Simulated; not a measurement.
`[SiH3][O][Mg][SH]` + `CC(C)Cl` → `[SiH3][O][Mg][Cl]` + `CC(C)S`  (formal exchange of groups at a Mg–S bond)

Program: an electronic-structure code. Geometries: PBE0-D4/def2-TZVP. ΔE: electronic, gas phase. CCSD(T)/CBS adds triple-zeta CCSD(T) − MP2 to the extrapolated MP2 energy (def2 sets, frozen cores). DFT in def2-TZVPP. For Mg outer-core shells are correlated without core-valence functions, which leaves a few kJ/mol of doubt a bond. One conformer a species, not always the lowest.

(1) Is it downhill or uphill in electronic energy at CCSD(T)/CBS, and by how much? (Estimate.)

(2) What do these levels give: B97M-V, r2SCAN0-D4, CAM-B3LYP-D4, ωB97X-V, PBE-QIDH, revPBE, BLYP, r2SCANh, CAM-B3LYP, HF/def2-TZVPP, SCS-MP2/def2-QZVPP, HF/CBS(def2)? (An estimate is asked.)

Largest T1 diagnostic among the species: 0.010.

## Answers

(1) Computed: Downhill: ΔE = -68.4 kJ/mol.

(2) The calculation gave: B97M-V -67.9, r2SCAN0-D4 -69.5, CAM-B3LYP-D4 -69.2, ωB97X-V -69.3, PBE-QIDH -69.2, revPBE -60.7, BLYP -61.6, r2SCANh -67.8, CAM-B3LYP -67.8, HF/def2-TZVPP -72.8, SCS-MP2/def2-QZVPP -71.1, HF/CBS(def2) -74.1 kJ/mol.

From BLYP to BHLYP (50 % exact exchange), in def2-TZVPP and without D4, ΔE moves by −7.8 kJ/mol. At CCSD(T), def2-SVP lies −9.2 kJ/mol from the extrapolated value and def2-TZVPP +0.8 kJ/mol.

Wall times of runs on species here (7 to 12 atoms): PBE0-D4/def2-TZVPP single point (4 runs), 1.8 to 5.5 s each; B3LYP-D4/def2-TZVPP single point (4 runs), 2.8 to 7.5 s each; MP2/def2-QZVPP single point (4 runs), 14 to 32 s each; PBE0-D4/def2-TZVP vibrational analysis (4 runs), 93 s to 3.4 min each. They ran on 2 to 4 threads of Arm Neoverse V1 (where recorded). Some hosts were shared, and the program was a development build.
